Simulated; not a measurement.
Reaction (formal exchange of groups at a Ge–C bond): `[CH3][Ge]([CH3])([CH3])[CH3]` + `N#CC1=CCCCC1` → `[CH3][Ge]([CH3])([CH3])[C]#N` + `CC1=CCCCC1`

Program: an electronic-structure code. Geometries: PBE0-D4/def2-TZVP. ΔE: electronic, gas phase. CCSD(T)/CBS adds triple-zeta CCSD(T) − MP2 to the extrapolated MP2 energy (def2 sets, frozen cores). DFT in def2-TZVPP. For Ge outer-core shells are correlated without core-valence functions, which leaves a few kJ/mol of doubt a bond. Scalar relativity is left out up to krypton.

| level | ΔE (eV) |
| --- | --- |
| PBE-D4 | -0.06 |
| ωB97M-V | -0.19 |

Q: What does CCSD(T)/CBS give? (Best estimate.)

A: The calculation gave: -0.19 eV. The listed levels differ from it by 0.13, 0.00 eV.

Largest T1 diagnostic among the species: 0.012.

In def2-TZVPP, CCSD(T) changes the Hartree–Fock value by +0.08 eV (the triples alone add +0.02 eV) and MP2 changes it by +0.10 eV. From PBE to PBE0 (25 % exact exchange), in def2-TZVPP and without D4, ΔE moves by −0.05 eV.

CCSD(T)/CBS has its own doubt, a few kJ/mol and more with outer-core shells, so smaller differences from it don't rank the levels.

Wall-clock time of a run on species here: PBE0-D4/def2-TZVP vibrational analysis, 6 min. It ran on one NVIDIA H100 GPU, with 2 threads (processor not recorded). Shared GPU; development build.
